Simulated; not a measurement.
A nudged elastic band was laid between two geometries of F2H2OSi + H2S (9 atoms, charge 0, multiplicity 1).

Theory: RKS PBE0-D4/def2-SVP.

* movable images: 5
* climbing image: yes
* spring: 5.0 eV/Å²
* optimiser: quadratic models (default)
* start path: through a guess of the saddle point
* force threshold: 0.05 eV/Å
* iteration limit: 60
* end points: relaxed

First end point:

```xyz
9
Properties=species:S:1:pos:R:3
Si 0.396 -0.074 0.124
H 0.494 0.729 1.343
O 1.877 -0.167 -0.556
H 1.990 -0.651 -1.380
F -0.656 0.551 -0.931
F -0.167 -1.559 0.424
S -2.916 0.089 1.569
H -2.889 0.428 0.264
H -2.518 -1.171 1.297
```

Last end point:

```xyz
9
Properties=species:S:1:pos:R:3
Si -0.557 -0.098 -0.726
H 0.519 0.351 2.488
O 0.852 -0.412 0.038
H 0.963 -1.277 0.442
F -0.470 1.434 -1.181
F -0.723 -0.950 -2.080
S -2.215 -0.509 0.512
H -3.021 -0.760 -0.543
H 0.263 0.396 3.204
```

Task: What changes between the two ends?

Result: Bonds broken: Si1–H2, S7–H9. Bonds formed: Si1–S7, H2–H9. F2H2OSi + H2S becomes F2H2OSSi + H2.

Task: What energy profile does the band end with?

Result: It converged. The highest image is number 3 of 0 to 6, 2.13 eV above the first end and 2.33 eV above the last; the last end lies 0.20 eV below the first. Neighbouring images differ by up to 2.1 eV, so the band resolves the path poorly. A vibrational analysis at the climbing image gives 2 clearly imaginary modes (1051i, 112i cm⁻¹): a point of higher order, so a lower path passes nearby. The orbitals stay closed-shell, which can raise the energy where a bond breaks towards radicals; this wasn't checked here.

| image | path coordinate (Å) | energy (eV) | Si1–H2 (Å) | S7–H9 (Å) | Si1–S7 (Å) |
| --- | --- | --- | --- | --- | --- |
| 0 | 0.00 | 0.00 | 1.46 | 1.35 | 3.62 |
| 1 | 1.64 | 0.04 | 1.46 | 1.35 | 3.60 |
| 2 | 3.29 | 0.17 | 1.47 | 1.35 | 3.44 |
| 3 | 4.93 | 2.13 | 1.69 | 1.72 | 2.38 |
| 4 | 6.82 | 0.04 | 3.01 | 2.62 | 2.11 |
| 5 | 8.72 | -0.20 | 3.71 | 4.66 | 2.10 |
| 6 | 10.62 | -0.20 | 3.42 | 3.77 | 2.11 |

Task: What is the geometry of the highest image?

Result: 
```xyz
9
Properties=species:S:1:pos:R:3
Si -0.259 0.008 -0.127
H 0.013 0.022 1.545
O 1.385 -0.171 -0.266
H 1.675 -1.053 -0.521
F -0.399 1.515 -0.670
F -0.701 -1.363 -0.886
S -2.475 0.212 0.703
H -2.661 -1.120 0.846
H -0.967 0.125 1.532
```

Run time: 4 min on 2 threads of Arm Neoverse V2, with other jobs on the host, peak memory 0.23 GiB.
